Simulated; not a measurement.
The numbers below are computed, except where a source is named.
All-electron atom: Cs2+ in [Kr] 4d10 5s2 5p4.5 5d0.5 (fractional occupations, a model configuration).

Level of theory: Dirac Kohn-Sham, SOGGA, spin-unpolarised, spherical densities, finite nucleus; open shells are shared between the two j in proportion to 2j + 1; Fermi nuclear charge, rms radius 4.8041 fm (a radial shooting solver on a logarithmic mesh with Libxc functionals).

Energy parts (hartree):
part                       energy
total                  -7785.1276
kinetic                 8289.6283
electron-nucleus      -18899.3067
Hartree                 3013.0771
exchange-correlation    -188.5263

Orbitals (lengths in bohr, moments of r in powers of bohr):
1s1/2: occ. 2; eigenvalue (hartree) -1314.523; <r> 0.02612
2s1/2: occ. 2; eigenvalue (hartree) -206.7075; <r> 0.1117
2p1/2: occ. 2; eigenvalue (hartree) -194.5403; <r> 0.09405
2p3/2: occ. 4; eigenvalue (hartree) -181.6038; <r> 0.09994
3s1/2: occ. 2; eigenvalue (hartree) -43.50588; <r> 0.2989
3p1/2: occ. 2; eigenvalue (hartree) -38.41901; <r> 0.2888
3p3/2: occ. 4; eigenvalue (hartree) -35.94013; <r> 0.3006
3d3/2: occ. 4; eigenvalue (hartree) -26.98944; <r> 0.2714
3d5/2: occ. 6; eigenvalue (hartree) -26.46298; <r> 0.2751
4s1/2: occ. 2; eigenvalue (hartree) -8.75263; <r> 0.6947
4p1/2: occ. 2; eigenvalue (hartree) -6.92631; <r> 0.7204
4p3/2: occ. 4; eigenvalue (hartree) -6.41895; <r> 0.7480
4d3/2: occ. 4; eigenvalue (hartree) -3.44630; <r> 0.8293
4d5/2: occ. 6; eigenvalue (hartree) -3.36195; <r> 0.8396
4f5/2: occ. 0; eigenvalue (hartree) -0.30988; <r> 1.924
4f7/2: occ. 0; eigenvalue (hartree) -0.30597; <r> 1.955
5s1/2: occ. 2; eigenvalue (hartree) -1.60296; <r> 1.697
5p1/2: occ. 1.5; eigenvalue (hartree) -1.13675; <r> 1.918
5p3/2: occ. 3; eigenvalue (hartree) -1.06823; <r> 1.995
5d3/2: occ. 0.2; eigenvalue (hartree) -0.47463; <r> 2.877
5d5/2: occ. 0.3; eigenvalue (hartree) -0.46832; <r> 2.911
6s1/2: occ. 0; eigenvalue (hartree) -0.44830; <r> 4.041
6p1/2: occ. 0; eigenvalue (hartree) -0.33968; <r> 4.742
6p3/2: occ. 0; eigenvalue (hartree) -0.32807; <r> 4.885

The highest occupied level is 5d5/2 at -12.744 eV. The density falls to 0.001 e/bohr^3 at r = 3.95 bohr.

The run behind this needed 0.16 s (wall time) on one thread (processor not recorded).
